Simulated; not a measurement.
Consider the ligand exchange at a Ga–C bond: `O[SiH2][CH2][GaH2]` + `CCO` → `CC[O][GaH2]` + `C[SiH2]O`.

Isolated molecules relaxed with PBE0-D4/def2-TZVP; ΔE leaves out vibrations. CCSD(T)/CBS adds triple-zeta CCSD(T) − MP2 to the extrapolated MP2 energy (def2 sets, frozen cores). This one scheme is used for every species. Functionals use def2-TZVPP. For Ga outer-core shells are correlated without core-valence functions, which leaves a few kJ/mol of doubt a bond. Scalar relativity is left out up to krypton. Each species was taken in one conformer, which may not be the lowest. Close contacts that the SMILES don't draw, and that count in the energies: Ga···O 2.24 Å in `O[SiH2][CH2][GaH2]`.

Task: Is it downhill or uphill in electronic energy at CCSD(T)/CBS, and by how much? (Best estimate.)

Result: Computed: Downhill: ΔE = -8.2 kcal/mol.

Task: What do these levels give: BLYP-D4, PBE-QIDH, PBE0, RPA@PBE/def2-TZVPP, HF/def2-TZVPP, MP2/def2-TZVPP, SCS-MP2/def2-TZVPP, CCSD(T)/def2-TZVPP, HF/def2-QZVPP, MP2/def2-QZVPP, SCS-MP2/def2-QZVPP, CCSD/CBS(def2)? (An estimate is asked.)

Result: The calculation gave: BLYP-D4 -12.3, PBE-QIDH -7.5, PBE0 -8.0, RPA@PBE/def2-TZVPP -8.5, HF/def2-TZVPP -12.1, MP2/def2-TZVPP -8.2, SCS-MP2/def2-TZVPP -9.5, CCSD(T)/def2-TZVPP -8.3, HF/def2-QZVPP -12.7, MP2/def2-QZVPP -8.4, SCS-MP2/def2-QZVPP -9.7, CCSD/CBS(def2) -8.5 kcal/mol.

Largest T1 diagnostic among the species: 0.014.

From PBE to PBE0 (25 % exact exchange), in def2-TZVPP and without D4, ΔE moves by +1.5 kcal/mol. In def2-TZVPP, CCSD(T) changes the Hartree–Fock value by +3.8 kcal/mol (the triples alone add +0.3 kcal/mol) and MP2 changes it by +3.9 kcal/mol.

Wall-clock times of runs on species here (9 to 11 atoms): PBE0-D4/def2-TZVPP single point (4 runs), 2.2 to 5.5 s each on 2 to 4 threads; PBE0-D4/def2-TZVP vibrational analysis (4 runs), 63 s to 2.6 min each on 2 to 4 threads, plus one NVIDIA H100 GPU for one of the runs. The processor was AMD EPYC 7R13 (where recorded). Some hosts and some GPUs were shared, so the times are rough. The program was a development build.
